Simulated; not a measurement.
Geometry (Å), basis def2-TZVPD:
```xyz
2

F      0.00000     0.00000    -1.11768
S      0.00000     0.00000     0.62869
```

Output of a run of the program:

```
WARN dft: RAYON_NUM_THREADS=1 ignored (pool sized by the plan → 1); use --threads N
Functional definition: B2GP-PLYP
integrals: 0.03 GiB planned
536 factors; integrals over basis functions are off by at most 1.6e-3 eV
mean field: 0.20 GiB planned
mean field evaluation 1: about -13538.6229 eV, gradient 4.7e1 eV
mean field evaluation 2: about -13538.6280 eV, gradient 4.7e1 eV
mean field evaluation 4: about -13542.5842 eV, gradient 4.3e0 eV
mean field evaluation 8: about -13542.6238 eV, gradient 2.2e-1 eV
mean field evaluation 16: about -13542.6241 eV, gradient 2.8e-5 eV
mean field -13542.62405798 eV, -497.6822546105 hartree, gradient 3.4e-6 eV, S^2 0.000000; 0 other end points of the search recorded, 0 dependent functions left out
6 core orbitals not correlated
reference -13542.62414792 eV, -497.6822579159 hartree; 7, 7 occupied and 73, 73 virtual orbitals, 536 factors
second order -13.57757678 eV of doubles, -0.00000000 eV of singles
Total energy: -13547.51207556 eV, -497.8618859435 hartree
```

Problem. Write an input that produces this run.

Solution. One answer among several that fit: 
Input:
```yaml
crystal:
  periodic: [false, false, false]
  atoms:
    - {symbol: F, position_ang: [-0.00000000, -0.00000000, -1.11767544]}
    - {symbol: S, position_ang: [0.00000000, 0.00000000, 0.62869244]}
basis:
  gaussian:
    orbitals: def2-TZVPD
hamiltonian:
  xc: {name: B2GP-PLYP}
total_charge: -1
magnetization: {spin_polarized: false}
correlation: {electrons: outside_noble_gas}
```
